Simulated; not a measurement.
All-electron atom: Ag III in [Kr] 4d9. All-electron calculation, Dirac Kohn-Sham, LDA (Slater exchange, Perdew-Zunger correlation), spin-unpolarised, spherical densities, point nucleus; open shells are shared between the two j in proportion to 2j + 1. Program: a radial shooting solver on a logarithmic mesh with Libxc functionals.

Unscreened Slater integrals over Kohn-Sham orbitals (eV). Large and small components are both included. Empty in this configuration: 5s1/2.

| integral | value |
|---|---|
| F0(4d5/2,4d5/2) | 18.752 |
| F2(4d5/2,4d5/2) | 9.2757 |
| F4(4d5/2,4d5/2) | 6.0423 |
| F0(4d5/2,4d3/2) | 18.871 |
| F2(4d5/2,4d3/2) | 9.3347 |
| G2(4d5/2,4d3/2) | 9.3297 |
| G4(4d5/2,4d3/2) | 6.0790 |
| F0(4d5/2,4p3/2) | 21.058 |
| F2(4d5/2,4p3/2) | 10.320 |
| G1(4d5/2,4p3/2) | 12.996 |
| G3(4d5/2,4p3/2) | 7.9223 |
| F0(4d5/2,4p1/2) | 21.300 |
| G3(4d5/2,4p1/2) | 7.8472 |
| F0(4d5/2,5s1/2) | 11.824 |
| G2(4d5/2,5s1/2) | 2.0744 |
| F0(4d3/2,4d3/2) | 18.992 |
| F2(4d3/2,4d3/2) | 9.3967 |
| F0(4d3/2,4p3/2) | 21.225 |
| F2(4d3/2,4p3/2) | 10.441 |
| G1(4d3/2,4p3/2) | 13.182 |
| G3(4d3/2,4p3/2) | 8.0397 |
| F0(4d3/2,4p1/2) | 21.473 |
| G1(4d3/2,4p1/2) | 13.095 |
| F0(4d3/2,5s1/2) | 11.849 |
| G2(4d3/2,5s1/2) | 2.0116 |
| F0(4p3/2,4p3/2) | 24.379 |
| F2(4p3/2,4p3/2) | 12.737 |
| F0(4p3/2,4p1/2) | 24.757 |
| G2(4p3/2,4p1/2) | 12.895 |
| F0(4p3/2,5s1/2) | 12.266 |
| G1(4p3/2,5s1/2) | 0.85066 |
| F0(4p1/2,4p1/2) | 25.157 |
| F0(4p1/2,5s1/2) | 12.307 |
| G1(4p1/2,5s1/2) | 0.80459 |
| F0(5s1/2,5s1/2) | 9.8115 |

Run time: the run behind this took 0.17 s on one thread (processor not recorded).
